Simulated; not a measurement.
Calculated with an electronic-structure code (gas phase, PBE0-D4/def2-TZVP geometries, no zero-point term in ΔE). CCSD(T)/CBS adds triple-zeta CCSD(T) − MP2 to the extrapolated MP2 energy (def2 sets, frozen cores). Functionals use def2-TZVPP. Each species was taken in one conformer, which may not be the lowest.

Consider the formal exchange of groups at the Al–F bond: `[F][Al]([F])[SiH3]` + `OCC(O)(F)F` → `[OH][Al]([F])[SiH3]` + `OCC(F)(F)F`.

`[F][Al]([F])[SiH3]`:

```xyz
7

F     0.147    2.612   -0.355
Al    0.066    1.244    0.552
F     0.068    1.431    2.185
Si   -0.052   -0.969   -0.446
H     1.115   -1.779   -0.005
H    -0.050   -0.885   -1.930
H    -1.294   -1.654    0.000
```

`OCC(O)(F)F`:

```xyz
10

O     0.686   -0.199   -1.617
C     0.626   -0.659   -0.301
C    -0.485    0.002    0.488
O    -0.316    1.348    0.482
F    -1.708   -0.312   -0.008
F    -0.480   -0.478    1.761
H     0.790    0.757   -1.594
H     1.559   -0.492    0.253
H     0.426   -1.731   -0.329
H    -1.097    1.765    0.865
```

`[OH][Al]([F])[SiH3]`:

```xyz
8

O    -1.522   -1.148   -1.105
Al    0.052   -0.657   -0.755
F     1.310   -1.284   -1.623
Si    0.428    0.957    1.025
H    -1.767   -1.778   -1.781
H    -0.396    2.176    0.802
H     0.038    0.373    2.338
H     1.858    1.361    1.099
```

`OCC(F)(F)F`:

```xyz
9

O    -1.593    0.190    0.194
C    -0.255    0.429    0.508
C     0.689   -0.197   -0.498
F     0.529    0.293   -1.726
F     0.493   -1.526   -0.569
F     1.961    0.006   -0.135
H    -1.759   -0.756    0.240
H    -0.096    1.508    0.488
H     0.031    0.053    1.498
```

```tsv
species	PBE0-D4 energy (Eh)
`[F][Al]([F])[SiH3]`	-733.24364
`OCC(O)(F)F`	-428.51843
`[OH][Al]([F])[SiH3]`	-709.21383
`OCC(F)(F)F`	-452.52822
```

**Question.** Work out ΔE.

**Answer.** ΔE = (-709.21383) + (-452.52822) − (-733.24364) − (-428.51843) = 0.02002 Eh = +12.6 kcal/mol. CCSD(T)/CBS gives +13.6 kcal/mol.

Largest T1 diagnostic among the species: 0.014.

Wall times of runs on species here (7 to 10 atoms): PBE0-D4/def2-TZVPP single point (4 runs), 0.8 to 3 s each; PBE0-D4/def2-TZVP relaxation (4 runs), 7.5 to 29 s each; CCSD(T)/def2-TZVPP single point (4 runs), 45 to 69 s each; PBE0-D4/def2-TZVP vibrational analysis (3 runs), 39 to 99 s each. They ran on 2 to 4 threads of AMD EPYC 9R45 or Arm Neoverse V1 (where recorded). Some hosts were shared with other jobs. The program was a development build.
